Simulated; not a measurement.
Calculated with an electronic-structure code (gas phase, PBE0-D4/def2-TZVP geometries, no zero-point term in ΔE). CBS: MP2 limit from def2 TZ/QZ plus the TZ coupled-cluster correction, frozen cores. This one scheme is used for every species. DFT in def2-TZVPP. B3LYP here is the variant with VWN-RPA as its local correlation; programs differ in this. Each species was taken in one conformer, which may not be the lowest.

`C=NB(F)[SiH3]` + NH₃ → `NB(F)[SiH3]` + `C=N`  (ligand exchange at a B–N bond)

```tsv
level	ΔE (kJ/mol)	difference from CCSD(T)/CBS
r2SCAN-D4	-31.3	9.0
PBE0-D4	-33.6	6.7
B3LYP-D4	-32.0	8.3
ωB97M-V	-40.5	-0.2
B2PLYP	-37.5	2.8
HF/def2-TZVPP	-50.4	-10.1
SCS-MP2/def2-TZVPP	-42.5	-2.2
CCSD/def2-TZVPP	-44.7	-4.4
HF/def2-QZVPP	-49.9	-9.6
SCS-MP2/def2-QZVPP	-41.1	-0.8
CCSD(T)/CBS	-40.3	0
```

Largest T1 diagnostic among the species: 0.015.

In def2-TZVPP, CCSD(T) changes the Hartree–Fock value by +7.5 kJ/mol (the triples alone add +1.8 kJ/mol) and MP2 changes it by +10.5 kJ/mol. From PBE to PBE0 (25 % exact exchange), in def2-TZVPP and without D4, ΔE moves by −6.1 kJ/mol.

CCSD(T)/CBS has its own doubt, a few kJ/mol and more with outer-core shells, so smaller differences from it don't rank the levels.

Wall times of runs on species here (4 to 10 atoms): PBE0-D4/def2-TZVPP single point (4 runs), 0.46 to 3 s each; CCSD(T)/def2-TZVPP single point (4 runs), 1.6 to 93 s each. They ran on 2 to 4 threads of AMD EPYC 7R13 or Arm Neoverse V2 (where recorded). Some hosts were shared, so the times are rough. The program was a development build.
